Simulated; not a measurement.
## Four-centre ligand exchange

Start structure (Si$_{2}$NH$_{9}$O, singlet), relaxed at PBE0-D4/def2-TZVP:

```xyz
13
angstrom
Si -0.2669 0.0787 -0.2648
H 1.1954 0.3126 -0.1490
O -0.6132 -1.0704 0.8854
Si -0.0699 -1.8589 2.1955
H -0.6806 -0.5567 -1.5372
H -1.0915 1.2503 0.1162
H 0.6432 2.6979 -1.6700
N 0.2526 1.8576 -2.0790
H -0.7826 -1.3919 3.4157
H 1.3909 -1.6314 2.3868
H -0.3084 -3.3181 2.0385
H -0.5872 2.1218 -2.5800
H 0.9182 1.5085 -2.7581
```

The step: Si₂H₆O ([SiH3][O][SiH3]) + NH₃ → Si₂NH₇O ([NH2][SiH2][O][SiH3]) + H₂; bonds formed: Si1–N8, H2–H7; bonds broken: Si1–H2, H7–N8. Program: an electronic-structure code. Basis: def2-TZVPP and def2-QZVPP. Cores are frozen in the correlated methods. Extrapolation: Hartree–Fock as exp(−7.88 √X), correlation as X^−2.97. Energies below are by CCSD(T) at an estimated basis limit (MP2 extrapolated from triple and quadruple zeta, plus CCSD(T) − MP2 in triple zeta).

**Question.** What are the electronic barrier and the energy of the step, from the start structure to the end structure? (An estimate is asked for; the value comes from the calculation.)

**Answer.** The calculation gives: Barrier 44.09 kcal/mol; step energy -8.18 kcal/mol (downhill); reverse barrier, their difference, 52.26 kcal/mol. Barrier and step energy count from the start structure, the reverse barrier from the end structure.

The saddle point: One imaginary mode of 1257i cm⁻¹.
| pair | start (Å) | saddle (Å) | end (Å) |
| --- | --- | --- | --- |
| Si1–N8 | 2.59 | 1.87 | 1.70 |
| H2–H7 | 2.88 | 1.19 | 0.75 |
| Si1–H2 | 1.49 | 1.94 | 3.52 |
| H7–N8 | 1.01 | 1.18 | 3.43 |

Zero-point energy (harmonic, PBE0-D4): ZPE is 57.99 kcal/mol at the start and 55.54 kcal/mol at the saddle, so the barrier goes from 44.09 to 41.63 kcal/mol.

No T1 diagnostic of these runs exceeds 0.012.

Labels in which every atom is bracketed show which atoms are joined, not bond orders.

For scale, one of the runs: CCSD(T)/def2-TZVPP, 272 basis functions, launched by `dft run in.yaml --threads 8 --pin off --events-out ev --progress --plain --max-ram 19148MiB`. Hardware: 8 CPU threads of an Arm Neoverse V1, shared host. Wall time 94 s; peak host memory 6.9 GiB.
